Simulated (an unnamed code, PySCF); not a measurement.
This triplet lies within 0.05 eV of the relaxed singlet at the level B3LYP/cc-pVTZ // B3LYP-D3(BJ)/def2-TZVP (unnamed code).

B3LYP has the VWN-RPA correlation part, as in Gaussian. 

These are B3LYP-D3(BJ)/def2-TZVP run with PySCF 2.14.0 values and carry that method's errors.

```python
import json, numpy as np
from pyscf import gto, dft
from fastk import lowrank_exchange
atoms = """
C      2.770924    -0.144197    -0.269903
N      1.587097    -0.194285    -0.057083
C      0.358617    -0.303691     0.270566
C     -0.925102     0.089805    -0.321923
H     -0.968129     1.174840    -0.470953
H     -1.750591    -0.196731     0.328825
H     -1.071529    -0.396617    -1.293194
"""
def scf(charge, spin, dm0=None):
    mol = gto.M(atom=atoms, basis='def2-tzvp', ecp={}, charge=charge, spin=spin, verbose=4, max_memory=1680)
    mf = dft.KS(mol, xc='b3lyp').density_fit(auxbasis="def2-universal-jkfit")
    mf.disp = 'd3bj'
    mf.grids.level = 3
    mf.conv_tol = 1e-8
    mf.max_cycle = 60
    mf.kernel(dm0)
    if not mf.converged:
        mf = mf.newton().run(mf.mo_coeff, mf.mo_occ).undo_soscf()
    return mf
mf = scf(0, 2)
lowrank_exchange(mf)  # same exchange matrices as the stock routine, built faster for response steps
mo, _, stable, _ = mf.stability(return_status=True)
if not stable:
    mf.kernel(mf.make_rdm1(mo, mf.mo_occ))
e, occ = np.ravel(mf.mo_energy), np.ravel(mf.mo_occ)
ev = 27.211386245988
occupied, empty = np.sort(e[occ > 0]) * ev, np.sort(e[occ == 0]) * ev
print("highest occupied levels (eV):", np.round(occupied[-6:], 3))
print("lowest empty levels (eV):", np.round(empty[:6], 3))
res = dict(converged=bool(mf.converged), energy=mf.e_tot, dispersion=float(mf.get_dispersion()) if mf.do_disp() else 0.0, nlc=bool(mf.do_nlc()), nao=mf.mol.nao, cycles=mf.cycles,
           occupied=occupied[-8:].tolist(), empty=empty[:8].tolist(), dipole=mf.dip_moment().tolist(), s2=float(mf.spin_square()[0]),
           mulliken=mf.mulliken_pop(verbose=3)[1].tolist(), meta_lowdin=mf.mulliken_meta(verbose=3)[1].tolist())
res["spin_pop"] = mf.mulliken_spin_pop(verbose=3)[1].tolist()
json.dump(res, open("result.json", "w"))
```

Output (fastk is a local helper that only speeds up exchange builds; the second block of atomic charges is the meta-Löwdin one):

```
nuclear repulsion = 90.4571333124371
number of shells = 56
number of NR pGTOs = 208
number of NR cGTOs = 142
basis = def2-tzvp
ecp = {}

******** <class 'pyscf.df.df_jk.DFUKS'> ********
method = DFUKS
initial guess = minao
damping factor = 0
level_shift factor = 0
DIIS = <class 'pyscf.scf.diis.CDIIS'>
diis_start_cycle = 1
diis_space = 8
diis_damp = 0
SCF conv_tol = 1e-08
SCF conv_tol_grad = None
SCF max_cycles = 60
direct_scf = False
number electrons alpha = 15  beta = 13
XC library pyscf.dft.libxc version 7.1.2
    S. Lehtola, C. Steigemann, M. J. T. Oliveira, and M. A. L. Marques,  SoftwareX 7, 1–5 (2018)
XC functionals = b3lyp
    P. J. Stephens, F. J. Devlin, C. F. Chabalowski, and M. J. Frisch,  J. Phys. Chem. 98, 11623 (1994)
radial grids:
    Treutler-Ahlrichs [JCP 102, 346 (1995); DOI:10.1063/1.469408] (M4) radial grids

becke partition: Becke, JCP 88, 2547 (1988); DOI:10.1063/1.454033
grids dens level: 3
symmetrized grids: False
small_rho_cutoff = 0
tot grids = 85680
******** <class 'pyscf.df.df.DF'> ********
auxbasis = def2-universal-jkfit
Calc dispersion correction with DFTD3.
Parameters: xc=b3lyp, version=d3bj, atm=False
init E= -171.224225160043
  alpha nocc = 15  HOMO = -0.166085897432538  LUMO = -0.0312118664889312
  beta  nocc = 13  HOMO = -0.345187582216091  LUMO = -0.201223324138013

WARN: HOMO -0.166085897432538 >= LUMO -0.201223324138013

cycle= 1 E= -170.752396192793  delta_E= 0.472  |g|= 0.213  |ddm|= 1.55
  alpha nocc = 15  HOMO = -0.219771840579973  LUMO = 0.02017012918094
  beta  nocc = 13  HOMO = -0.25280681331251  LUMO = -0.143687138082015
  HOMO = -0.21977184058  LUMO = -0.143687138082  gap/eV = 2.07037
cycle= 2 E= -170.723561241888  delta_E= 0.0288  |g|= 0.331  |ddm|= 0.468
  alpha nocc = 15  HOMO = -0.21373950902349  LUMO = 0.0146439350723853
  beta  nocc = 13  HOMO = -0.314942737264928  LUMO = -0.122153475559369
  HOMO = -0.213739509023  LUMO = -0.122153475559  gap/eV = 2.49218
cycle= 3 E= -170.779503775114  delta_E= -0.0559  |g|= 0.0829  |ddm|= 0.289
  alpha nocc = 15  HOMO = -0.223214929566979  LUMO = 0.0120935423441608
  beta  nocc = 13  HOMO = -0.309102654533085  LUMO = -0.127199757505568
  HOMO = -0.223214929567  LUMO = -0.127199757506  gap/eV = 2.61271
cycle= 4 E= -170.782666935228  delta_E= -0.00316  |g|= 0.0389  |ddm|= 0.0769
  alpha nocc = 15  HOMO = -0.224797099246985  LUMO = 0.0134915206481523
  beta  nocc = 13  HOMO = -0.315211535866567  LUMO = -0.122106140992638
  HOMO = -0.224797099247  LUMO = -0.122106140993  gap/eV = 2.79436
cycle= 5 E= -170.783543616725  delta_E= -0.000877  |g|= 0.0137  |ddm|= 0.0376
  alpha nocc = 15  HOMO = -0.224261582151897  LUMO = 0.0137844992804332
  beta  nocc = 13  HOMO = -0.312874749086461  LUMO = -0.119812206599336
  HOMO = -0.224261582152  LUMO = -0.119812206599  gap/eV = 2.84221
cycle= 6 E= -170.78363564874  delta_E= -9.2e-05  |g|= 0.00726  |ddm|= 0.0118
  alpha nocc = 15  HOMO = -0.224715642067899  LUMO = 0.0138853791303433
  beta  nocc = 13  HOMO = -0.311456357895963  LUMO = -0.119361830051746
  HOMO = -0.224715642068  LUMO = -0.119361830052  gap/eV = 2.86682
cycle= 7 E= -170.783666055901  delta_E= -3.04e-05  |g|= 0.00195  |ddm|= 0.00712
  alpha nocc = 15  HOMO = -0.225222851157859  LUMO = 0.013683624537812
  beta  nocc = 13  HOMO = -0.312048366084007  LUMO = -0.119669980451965
  HOMO = -0.225222851158  LUMO = -0.119669980452  gap/eV = 2.87224
cycle= 8 E= -170.783668826088  delta_E= -2.77e-06  |g|= 0.000526  |ddm|= 0.00282
  alpha nocc = 15  HOMO = -0.225094734055624  LUMO = 0.013747705134918
  beta  nocc = 13  HOMO = -0.311918287241326  LUMO = -0.119529154682746
  HOMO = -0.225094734056  LUMO = -0.119529154683  gap/eV = 2.87259
cycle= 9 E= -170.783669097276  delta_E= -2.71e-07  |g|= 0.000163  |ddm|= 0.000761
  alpha nocc = 15  HOMO = -0.22511660147449  LUMO = 0.0137436908884823
  beta  nocc = 13  HOMO = -0.311903765293067  LUMO = -0.119558866284232
  HOMO = -0.225116601474  LUMO = -0.119558866284  gap/eV = 2.87237
cycle= 10 E= -170.783669130633  delta_E= -3.34e-08  |g|= 5.49e-05  |ddm|= 0.000269
  alpha nocc = 15  HOMO = -0.22511324445346  LUMO = 0.0137478191629725
  beta  nocc = 13  HOMO = -0.311877755410755  LUMO = -0.119558505502749
  HOMO = -0.225113244453  LUMO = -0.119558505503  gap/eV = 2.87229
cycle= 11 E= -170.783669135164  delta_E= -4.53e-09  |g|= 2.61e-05  |ddm|= 0.000106
  alpha nocc = 15  HOMO = -0.225114559026046  LUMO = 0.0137459096893906
  beta  nocc = 13  HOMO = -0.311890527207204  LUMO = -0.119557506525396
  HOMO = -0.225114559026  LUMO = -0.119557506525  gap/eV = 2.87235
Extra cycle  E= -170.783669134895  delta_E= 2.69e-10  |g|= 4.19e-05  |ddm|= 6.61e-05
converged SCF energy = -170.783669134895  <S^2> = 2.0279089  2S+1 = 3.0185486
uhf_internal: lowest eigs of H = [0.23193624 0.27456633 0.3295249 ]
<class 'pyscf.df.df_jk.DFUKS'> wavefunction is stable in the internal stability analysis
highest occupied levels (eV): [-11.079 -10.958  -9.073  -8.487  -7.148  -6.126]
lowest empty levels (eV): [-3.253 -2.5   -0.159  0.374  0.597  1.03 ]
Calc dispersion correction with DFTD3.
Parameters: xc=b3lyp, version=d3bj, atm=False
Dipole moment(X, Y, Z, Debye): -3.94801,  0.28984, -0.12849
 ** Mulliken atomic charges   ( Nelec_alpha | Nelec_beta ) **
charge of  0C =     -0.24172  (     3.45505      2.78667 )
charge of  1N =      0.07784  (     3.35846      3.56369 )
charge of  2C =      0.03197  (     3.71418      2.25385 )
charge of  3C =     -0.28302  (     3.11316      3.16986 )
charge of  4H =      0.13681  (     0.46066      0.40253 )
charge of  5H =      0.14134  (     0.43791      0.42075 )
charge of  6H =      0.13678  (     0.46058      0.40264 )
 ** Mulliken pop alpha/beta on meta-lowdin orthogonal AOs **
 ** Mulliken atomic charges   ( Nelec_alpha | Nelec_beta ) **
charge of  0C =     -0.13554  (     3.40378      2.73176 )
charge of  1N =     -0.00510  (     3.40479      3.60031 )
charge of  2C =      0.04263  (     3.69896      2.25841 )
charge of  3C =     -0.32998  (     3.14794      3.18205 )
charge of  4H =      0.14036  (     0.45558      0.40406 )
charge of  5H =      0.14730  (     0.43342      0.41928 )
charge of  6H =      0.14033  (     0.45553      0.40414 )
 ** Mulliken Spin Density (per atom)  **
spin density of  0 C =      0.66837
spin density of  1 N =     -0.20523
spin density of  2 C =      1.46032
spin density of  3 C =     -0.05670
spin density of  4 H =      0.05812
spin density of  5 H =      0.01716
spin density of  6 H =      0.05795
```

Cost: very roughly 80 core-seconds.
